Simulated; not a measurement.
Reactions of `O=C=[N][GeH]([F])[Cl]`.

Gas-phase electronic energies from the program, PBE0-D4/def2-TZVP geometries. CCSD(T)/CBS is the MP2 limit (def2-TZVPP, def2-QZVPP) plus CCSD(T) − MP2 in def2-TZVPP, frozen cores. This one scheme is used for every species. Double bonds are as drawn, so ΔE can hold a change between cis and trans. DFT in def2-TZVPP. Elements past krypton have def2 core potentials. For Ge, I, Sn outer-core shells are correlated without core-valence functions, which leaves a few kJ/mol of doubt a bond. Scalar relativity is left out up to krypton. Each species was taken in one conformer, which may not be the lowest.

```csv
reaction,ωB97X-V (kJ/mol),CCSD(T)/CBS(def2) (kJ/mol)
`O=C=[N][GeH]([F])[Cl]` + `C=[N][SnH3]` → `C=[N][GeH]([F])[Cl]` + `O=C=[N][SnH3]`,-26,-25
`O=C=[N][GeH]([F])[Cl]` + `C[Si]Cl` → `O=C=[N][GeH]([Cl])[Cl]` + `C[Si]F`,-39,-40
`O=C=[N][GeH]([F])[Cl]` + HI → `[F][GeH]([Cl])[I]` + `N=C=O`,-27,-30
`O=C=[N][GeH]([F])[Cl]` + `C[SiH3]` → `[CH3][GeH]([F])[Cl]` + `O=C=N[SiH3]`,-42,-45
`O=C=[N][GeH]([F])[Cl]` + `BI` → `[F][GeH]([Cl])[I]` + `BN=C=O`,-69,-64
`O=C=[N][GeH]([F])[Cl]` + `CO/C=C(\O)Cl` → `O=C=[N][Ge]([F])([Cl])[Cl]` + `CO/C=C/O`,-118,-120
`O=C=[N][GeH]([F])[Cl]` + CH₃OH → `C[O][GeH]([F])[Cl]` + `N=C=O`,7,9
`O=C=[N][GeH]([F])[Cl]` + `CC` → `C[CH2][GeH]([F])[Cl]` + `N=C=O`,51,47
`O=C=[N][GeH]([F])[Cl]` + `[F][AlH][GeH3]` → `[F][GeH]([Cl])[GeH3]` + `O=C=[N][AlH][F]`,-101,-102
`O=C=[N][GeH]([F])[Cl]` + `[SiH3][N]([SiH3])[GeH3]` → `[F][GeH]([Cl])[N]([SiH3])[SiH3]` + `O=C=[N][GeH3]`,-16,-15
```

Largest T1 diagnostic: 0.018, for `N=C=O`.

Wall times of runs on species here (2 to 13 atoms): PBE0-D4/def2-TZVPP single point (28 runs), 0.35 to 29 s each on 2 to 4 threads, plus one NVIDIA H100 GPU for one of the runs; PBE0-D4/def2-TZVP vibrational analysis (24 runs), 3.6 s to 5.3 min each on 2 to 4 threads, plus one NVIDIA H100 GPU for one of the runs. They ran on various AMD EPYC, Arm Neoverse and Intel Xeon processors (where recorded). Some hosts and some GPUs were shared, and the program was a development build.
